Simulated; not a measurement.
Results of a calculation; reference values are marked as such.
Ionisation ladder of terbium, from Tb42+ to Tb51+. Each ion is in the ground configuration listed by NIST, and IE = E(next ion) - E(this ion). Level of theory: Dirac Kohn-Sham, PBE, spin-unpolarised, spherical densities, point nucleus; open shells are shared between the two j in proportion to 2j + 1 (a radial shooting solver on a logarithmic mesh with Libxc functionals).

| species | configuration | E (hartree) | IE, Delta-SCF (eV) | -e(HOMO) (eV) | HOMO | IE, NIST (eV) | kind | error (eV) |
|---|---|---|---|---|---|---|---|---|
| Tb42+ | [Ar] 3d5 | -10346.1179 | 3320.4 | 3247.1 | 3d5/2 | 3300 | theory | +20.4 |
| Tb43+ | [Ar] 3d4 | -10224.0952 | 3435.7 | 3361.4 | 3d5/2 | 3458 | theory | -22.3 |
| Tb44+ | [Ar] 3d3 | -10097.8338 | 3552.5 | 3477.0 | 3d5/2 | 3573 | theory | -20.5 |
| Tb45+ | [Ar] 3d2 | -9967.2831 | 3670.5 | 3594.0 | 3d5/2 | 3698 | theory | -27.5 |
| Tb46+ | [Ar] 3d1 | -9832.3938 | 3789.9 | 3712.4 | 3d5/2 | 3814 | theory | -24.1 |
| Tb47+ | [Ar] | -9693.1183 | 4211.0 | 4094.3 | 3p3/2 | 4139 | theory | +72.0 |
| Tb48+ | [Ne] 3s2 3p5 | -9538.3671 | 4318.2 | 4200.3 | 3p3/2 | 4242 | theory | +76.2 |
| Tb49+ | [Ne] 3s2 3p4 | -9379.6772 | 4425.9 | 4306.9 | 3p3/2 | 4355 | theory | +70.9 |
| Tb50+ | [Ne] 3s2 3p3 | -9217.0299 | 4533.9 | 4414.0 | 3p3/2 | 4460 | theory | +73.9 |
| Tb51+ | [Ne] 3s2 3p2 | -9050.4108 | 4642.2 | 4521.3 | 3p3/2 | 4760 | theory | -117.8 |

Reference values: NIST Atomic Spectra Database (exp. = measured, semi-emp. = semi-empirical, theory = theoretical value adopted there). The ionisation energy per charge of the ion left behind rises most, in proportion, at Tb47+ ([Ar]), from 80.636 to 87.729 eV. Spin polarisation and multiplet splitting are left out, so open shells lie too high by an amount that depends on their filling. Sharing an open shell by 2j + 1 raises it above the true ground level by a part of the spin-orbit splitting, which enters the differences from NIST.

Beside tabulated values, note that spin-unpolarised runs miss the spin-polarisation part of the exchange energy of open shells.

Cost: 11 timed runs behind this needed 0.06 to 3.7 s of wall time each (median 0.08 s), on one thread (processor not recorded).
